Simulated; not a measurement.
Reactions of C$_{5}$H$_{8}$O$_{2}$S, SMILES `CC1C=CCS1(=O)=O`.

Gas-phase electronic energies from the program, PBE0-D4/def2-TZVP geometries. CCSD(T)/CBS is the MP2 limit (def2-TZVPP, def2-QZVPP) plus CCSD(T) − MP2 in def2-TZVPP, frozen cores. This one scheme is used for every species, atoms too. For atomizations the MP2-based limit and the directly extrapolated one differ by several kJ/mol either way, and by 10 to 25 for some Ge, Se and Sn compounds, so smaller differences from it don't rank the levels. DFT in def2-TZVPP. No spin–orbit coupling; open shells (•) take unrestricted orbitals. Spin–orbit coupling would lower the free atoms: a little for C, O, S. Elements past krypton have def2 core potentials. Bonds to Sn are less sure, by a few kJ/mol each and by 10 to 20 or more in all where they break to atoms, as the def2 sets lack core-valence functions. Each species was taken in one conformer, which may not be the lowest.

```csv
reaction,MP2/CBS(def2) (eV),ωB97X-V (eV),B2PLYP (eV),CCSD(T)/CBS(def2) (eV)
`CC1C=CCS1(=O)=O` → 5 C• + 8 H• + 2 O• + S•,70.50,68.66,67.66,68.53
`CC1C=CCS1(=O)=O` → `O=S1(=O)CC=CC1` + `[CH2]` (triplet),4.78,4.72,4.49,4.62
`CC1C=CCS1(=O)=O` + `[SH][Al]([Cl])[Cl]` → `C[S][Al]([Cl])[Cl]` + `O=S1(=O)CC=CC1`,0.30,0.29,0.27,0.30
`CC1C=CCS1(=O)=O` + `C[O][SnH]([SH])[Cl]` → `C[O][SnH]([Cl])[S]C` + `O=S1(=O)CC=CC1`,0.26,0.27,0.24,0.26
`CC1C=CCS1(=O)=O` + H₂ → `O=S1(=O)CC=CC1` + CH₄,-0.54,-0.61,-0.68,-0.59
```

Largest T1 diagnostic: 0.015, for `O=S1(=O)CC=CC1`.

Wall-clock times of runs on species here (2 to 16 atoms): PBE0-D4/def2-TZVPP single point (9 runs), 0.05 to 17 s each on 2 to 4 threads, plus one NVIDIA H100 GPU for 3 of the runs; PBE0-D4/def2-TZVP vibrational analysis (8 runs), 0.15 s to 5.3 min each on 2 to 4 threads, plus one NVIDIA H100 GPU for 2 of the runs. They ran on various AMD EPYC and Arm Neoverse processors (where recorded). Some hosts and some GPUs were shared, so the times are rough. The program was a development build.
